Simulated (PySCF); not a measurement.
Spectra and structures to be paired. Theory: TDDFT CAM-B3LYP/def2-SVPD, vertical, gas phase, core orbitals frozen in the response in PySCF 2.14.0, density-fitted response routines. Geometries: PBE0-D3(BJ)/def2-SVP; one conformer of each isolated species. Triplets are in the Tamm–Dancoff approximation.

A. `COCCOCF`
B. `C=CC[Si](C)(C)O[SiH3]`
C. `C[S+](C)[AlH3-]`
D. `CC#C[SiH2]O[SiH3]`
E. `Fc1ccccc1Cl`

Lowest singlet levels (six at most, fewer where fewer were computed) with oscillator strengths:

1. 5.71 eV (f 0.000); 6.07 eV (f 0.004); 6.20 eV (f 0.000); 7.15 eV (f 0.000); 7.23 eV (f 0.002); 7.38 eV (f 0.023); T1 4.86 eV
2. 6.53 eV (f 0.003); 6.69 eV (f 0.002); 6.79 eV (f 0.001); 7.18 eV (f 0.066); 7.29 eV (f 0.003); 7.42 eV (f 0.065); T1 6.04 eV
3. 6.62 eV (f 0.175); 6.80 eV (f 0.135); 7.20 eV (f 0.007); 7.39 eV (f 0.001); 7.48 eV (f 0.009); 7.55 eV (f 0.056); T1 4.21 eV
4. 5.29 eV (f 0.018); 5.99 eV (f 0.055); 6.52 eV (f 0.000); 6.85 eV (f 0.416); 6.92 eV (f 0.658); 7.15 eV (f 0.011); T1 3.98 eV
5. 7.29 eV (f 0.026); 8.26 eV (f 0.010); 8.28 eV (f 0.026); 8.32 eV (f 0.017); 8.52 eV (f 0.031); 8.60 eV (f 0.028); T1 7.08 eV

**Question.** Match each spectrum to its molecule.

**Answer.** 1 = D, 2 = C, 3 = B, 4 = E, 5 = A.
- A: S1 at 7.29 eV, HOMO→LUMO (79%), HOMO→LUMO+1 (10%); Löwdin shares by element: HOMO oxygen 58% or more, carbon 21% or more, hydrogen 5% or more (atoms not listed hold the other 16%); LUMO carbon 37% or more, hydrogen 15% or more (atoms not listed hold the other 48%); HOMO -9.16 and LUMO 1.36 eV.
- B: S1 at 6.62 eV, HOMO→LUMO (65%), HOMO→LUMO+1 (25%); Löwdin shares by element: HOMO carbon 70% or more, silicon 7% or more (atoms not listed hold the other 23%); LUMO silicon 23%, carbon 15% or more (atoms not listed hold the other 62%); HOMO -8.30 and LUMO 0.96 eV.
- C: S1 at 6.53 eV, HOMO-2→LUMO+1 (76%), HOMO-2→LUMO+7 (11%); Löwdin shares by element: HOMO hydrogen 55% or more, aluminium 36%; LUMO sulfur 32%, carbon 20%, aluminium 14% (atoms not listed hold the other 34%); HOMO -8.99 and LUMO 0.74 eV; point group Cs.
- D: S1 at 5.71 eV, HOMO→LUMO (71%); Löwdin shares by element: HOMO carbon 74%, silicon 8% or more (atoms not listed hold the other 17%); LUMO silicon 33%, carbon 28% or more (atoms not listed hold the other 39%); HOMO -9.11 and LUMO 0.55 eV.
- E: S1 at 5.29 eV, HOMO→LUMO (51%), HOMO-1→LUMO+1 (21%), HOMO→LUMO+1 (14%); Löwdin shares by element: HOMO carbon 50% or more, chlorine 20% (atoms not listed hold the other 30%); LUMO carbon 72% or more (atoms not listed hold the other 28%); HOMO -8.53 and LUMO 0.16 eV; point group Cs, 1 of its 6 listed states under f = 0.0005.
B and C have S1 within 0.09 eV of each other; their strongest listed levels stand at 6.62 eV (f 0.175) and 7.18 eV (f 0.066).

Timing: 5 timed runs behind this (TDDFT CAM-B3LYP/def2-SVPD; inputs of 12 to 22 atoms) took 1.9 to 5.9 min of wall time each (median 3.8 min), on one thread of Arm Neoverse N1 (where recorded). Some hosts were shared, so the times are rough.
